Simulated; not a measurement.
Kinetic energies: the exact non-interacting value of the Kohn-Sham orbitals and orbital-free approximations, as 100 (|E| - |E exact|)/|E exact|, negative where the magnitude is too small. Species: Be+ [He] 2s1; P4+ [Ne] 3s1; Sc3+ [Ar]; Sb [Kr] 4d10 5s2 5p3. All-electron calculation, non-relativistic Kohn-Sham, r2SCAN, spin-polarised, spherical densities, point nucleus; meta-GGA in the generalised Kohn-Sham scheme. Program: a radial shooting solver on a logarithmic mesh with Libxc functionals. Every spin shell is full or empty, so the densities are truly spherical. Functionals are evaluated on that one density, not self-consistently.

functional           Be+      P4+     Sc3+       Sb
exact (hartree)  14.2814  336.783  758.303  6313.61
Thomas-Fermi       -9.91    -7.37    -6.87    -5.25
von Weizsacker     -4.05   -37.07   -43.94   -58.70
TF + vW           +86.05   +55.56   +49.19   +36.05
TF + vW/9          +0.75    -0.37    -0.64    -0.66
TF + vW/5          +9.28    +5.22    +4.34    +3.01
LC94               +0.54    +0.28    +0.09    +0.08
APBEK              +0.49    +0.40    +0.20    +0.14
revAPBEK           +1.33    +0.78    +0.51    +0.31
Perdew 92          +0.77    -0.36    -0.63    -0.65
Thakkar            +0.77    +0.09    -0.22    -0.56
Pearson            -3.83    -1.58    -1.38    -0.90
LKT               +57.03   +32.25   +27.60   +19.07
PG1               +49.62   +26.30   +22.17   +14.98
DePristo-Kress     0.00    +0.20    +0.03    -0.08
Ernzerhof          +3.58    +0.38    -0.11    -0.38

Cost: 4 timed runs behind this took 0.09 to 0.2 s of wall time each, on one thread (processor not recorded).
